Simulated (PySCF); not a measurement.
## Es⁷⁵⁺: ionisation energy

Es⁷⁵⁺ [Ar] 3d6 [3d3/2^4 3d5/2^2, M_J = 4] → Es⁷⁶⁺ [Ar] 3d5 [3d3/2^4 3d5/2^1, M_J = 5/2], as a difference of total energies. Computed with PySCF 2.14 in an even-tempered Gaussian basis (15 s from 29 bohr⁻², ratio 2.8; 13 p from 38 bohr⁻², ratio 2.8; 8 d from 38 bohr⁻², ratio 2.8; 3 f from 130 bohr⁻², ratio 3), with the two-component X2C-1e Hamiltonian. Correlated levels: [Ne] frozen; the 70 highest virtual spinors dropped. "Screened" scales the spin-orbit matrix elements by Boettger's factors to mimic the two-electron term; Breit and QED terms are absent.

```json
{"method": "GHF (spin-free)", "ionisation energy (eV)": "9813.9"}
{"method": "GMP2 (spin-free)", "ionisation energy (eV)": "9815.0"}
{"method": "GHF (screened spin-orbit)", "ionisation energy (eV)": "9726.2"}
{"method": "GMP2 (screened spin-orbit)", "ionisation energy (eV)": "9725.9"}
```

Breit and QED terms and the two-electron picture change are absent.

The spin-free rows relax to the high-spin LS determinant and lack the spin-orbit shift.

The labels give the starting determinants; with spin-orbit coupling the two ends relaxed to ⟨J²⟩ = 20.00, ⟨L²⟩ = 14.12, ⟨S²⟩ = 2.77 and ⟨J²⟩ = 8.75, ⟨L²⟩ = 7.44, ⟨S²⟩ = 2.69.

For comparison: 9720 ± 100 eV (theoretical estimate listed by NIST; NIST Atomic Spectra Database, ionization energies).
